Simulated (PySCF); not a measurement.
# C5H13ClOSi2: full NMR table

| Item | Value |
| --- | --- |
| Formula | C5H13ClOSi2 |
| SMILES | CCO/C(=C/[SiH3])[SiH2]CCl |
| Point group of the computed structure | C1 |
| Degrees of unsaturation | 1 |
| Carbon signals | 5 |
| Proton signals | 6 |

Bonds (- single, = double, # triple, : aromatic): C1-C2, C2-O3, O3-C4, C4=C5, C5-Si6, C4-Si7, Si7-C8, C8-Cl9. C1 carries H10, H11, H12; C2 carries H13, H14; C5 carries H15; Si6 carries H16, H17, H18; Si7 carries H19, H20; C8 carries H21, H22. Stereochemistry as in CCO/C(=C/[SiH3])[SiH2]CCl.

[PySCF 2.14: geometry from GFN2-xTB; PBE0/pcSseg-1 with gauge-including orbitals; no solvent; non-relativistic Hamiltonian; one computed conformer; one averaged value for each set of equivalent atoms]

Scale: TMS for $^{1}$H (31.72 ppm), $^{13}$C (186.93 ppm), $^{29}$Si (349.16 ppm); $^{17}$O (336.08 ppm) against H2O (reference shieldings calculated alike).

| carbon | δC, type | δH (multiplicity) | HMBC from (2–3 bonds) | span of the C tensor (ppm) |
| --- | --- | --- | --- | --- |
| C1 | 17.0, CH3 | 1.43 (t) | H13/H14 | 30 |
| C2 | 64.3, CH2 | 3.80 (q) | H10/H11/H12 | 60 |
| C4 | 177.6, C | – | H15, H19/H20, H16/H17/H18, H13/H14, H21/H22 | 201 |
| C5 | 100.1, CH | 5.14 (q) | H19/H20, H16/H17/H18 | 189 |
| C8 | 31.5, CH2 | 3.12 (t) | H19/H20 | 56 |

Other nuclei:
```json
{"atoms": "H19/H20", "nucleus": "$^{1}$H", "environment": "hydrogen on a silicon bonded to 2 C", "δ (ppm)": "4.47", "σ (ppm)": "27.25"}
{"atoms": "H16/H17/H18", "nucleus": "$^{1}$H", "environment": "hydrogen on a silicon bonded to C", "δ (ppm)": "4.34", "σ (ppm)": "27.38"}
{"atoms": "Si7", "nucleus": "$^{29}$Si", "environment": "silicon bonded to 2 C, 2 H", "δ (ppm)": "-49.9", "σ (ppm)": "399.1"}
{"atoms": "Si6", "nucleus": "$^{29}$Si", "environment": "silicon bonded to C, 3 H", "δ (ppm)": "-82.9", "σ (ppm)": "432.1"}
{"atoms": "O3", "nucleus": "$^{17}$O", "environment": "ether oxygen", "δ (ppm)": "182.7", "σ (ppm)": "153.4"}
```

1. Carbon types of the structure: 1 × C, 1 × CH, 2 × CH2, 1 × CH3, leaving 5 H on heteroatoms.
2. δC 177.6: alkene carbon bearing oxygen; an sp2 carbon further deshielded by the attached heteroatom.
3. δC 100.1: β carbon of an enol-ether or enamine type C=C; the O or N lone pair pushes π density onto this β carbon and shields it.
4. δC 64.3: sp3 CH2 bonded to O; the inductive effect lowers its shielding.
5. δH 3.80: hydrogen on an sp3 CH2 bonded to O; its carbon carries O, which withdraws density.
6. δH 3.12: hydrogen on an sp3 CH2 bonded to Cl and Si; its carbon carries Cl, an electronegative neighbour.

Carbons that carry Cl, above all several Cl atoms, come out too deshielded, partly because spin–orbit coupling is missing. Shifts are as computed. Against solution values, carbons near 30 ppm lie about +3 ppm off and those near 130 ppm about +5 ppm; carbons on Cl a further +6 ppm. Of 1211 compounds with measured shifts, 218 miss one by over three times the rms of a fit or turn the order of signals round; such compounds aren't used in these exercises. Experimental scales use liquid or dissolved standards, which lie at an offset from isolated H2O (liquid H2O: subtract about 36 ppm). Multiplicities follow the n + 1 count of equivalent neighbours, as no J values were calculated; m marks all less simple cases, F and P coupling included.

Timing: the PBE0/pcSseg-1 NMR shielding run behind this (22 atoms in its input) needed 1.9 min (wall time) on one thread of Arm Neoverse N1, with a peak memory of 1 GiB. The host was shared, so the time is rough.
